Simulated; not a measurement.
Input:
A basis named .json is the Basis Set Exchange file of that set.

Input:
```yaml
crystal:
  periodic: [false, false, false]
  atoms:
    - {symbol: Zn, position_ang: [0.00261532, 0.30952722, 0.06880012]}
    - {symbol: O, position_ang: [1.25801366, -0.35889392, -1.22220738]}
    - {symbol: H, position_ang: [1.76755228, 0.40700812, -1.50771618]}
    - {symbol: O, position_ang: [-1.26799587, -0.82251379, 0.95961016]}
    - {symbol: H, position_ang: [-1.76615436, -0.24156291, 1.54449049]}
basis:
  gaussian:
    orbitals: def2-QZVPP.json
hamiltonian:
  xc: pbe
total_charge: -1
magnetization: {spin_polarized: true, initial_magnetization: 1}
correlation: {method: rpa, electrons: outside_noble_gas}
```

Q: Which total energy does the run end on?

A: -1930.29330 Eh (RPA@PBE/def2-QZVPP). The basis has 274 functions.

The spin state was set by rule; other spins were not relaxed.
